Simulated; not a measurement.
Species: At37+. Configuration: [Kr] 4d10 4f2. Method: non-relativistic Kohn-Sham, TPSS, spin-polarised, spherical densities, point nucleus; open shells are filled with parallel spins first (spin-orbit coupling, left out, can overturn this in heavy ions); meta-GGA in the generalised Kohn-Sham scheme; relativity is left out, which matters for an element this heavy; computed with a radial shooting solver on a logarithmic mesh with Libxc functionals.

Unscreened Slater integrals over Kohn-Sham orbitals (eV). They are taken over the spin-up orbitals.

| integral | value |
|---|---|
| F0(4f,4f) | 72.389 |
| F2(4f,4f) | 38.750 |
| F4(4f,4f) | 25.395 |
| F6(4f,4f) | 18.616 |
| F0(4f,4d) | 68.590 |
| F2(4f,4d) | 34.243 |
| F4(4f,4d) | 22.230 |
| G1(4f,4d) | 34.771 |
| G3(4f,4d) | 24.111 |
| G5(4f,4d) | 17.754 |
| F0(4f,4p) | 67.508 |
| F2(4f,4p) | 33.755 |
| G2(4f,4p) | 25.678 |
| G4(4f,4p) | 19.082 |
| F0(4f,4s) | 67.250 |
| G3(4f,4s) | 21.417 |
| F0(4d,4d) | 66.460 |
| F2(4d,4d) | 34.058 |
| F4(4d,4d) | 23.188 |
| F0(4d,4p) | 65.472 |
| F2(4d,4p) | 33.685 |
| G1(4d,4p) | 41.165 |
| G3(4d,4p) | 26.563 |
| F0(4d,4s) | 65.203 |
| G2(4d,4s) | 31.512 |
| F0(4p,4p) | 64.730 |
| F2(4p,4p) | 33.952 |
| F0(4p,4s) | 64.478 |
| G1(4p,4s) | 43.595 |
| F0(4s,4s) | 64.268 |

Derived for the open shells (J is the average intra-shell exchange parameter used in DFT+U). 4f: F4/F2 = 0.655, F6/F2 = 0.480, J = (286 F2 + 195 F4 + 250 F6)/6435 = 3.215 eV.

Time and hardware: the run behind this took 0.16 s of wall time on one thread (processor not recorded).
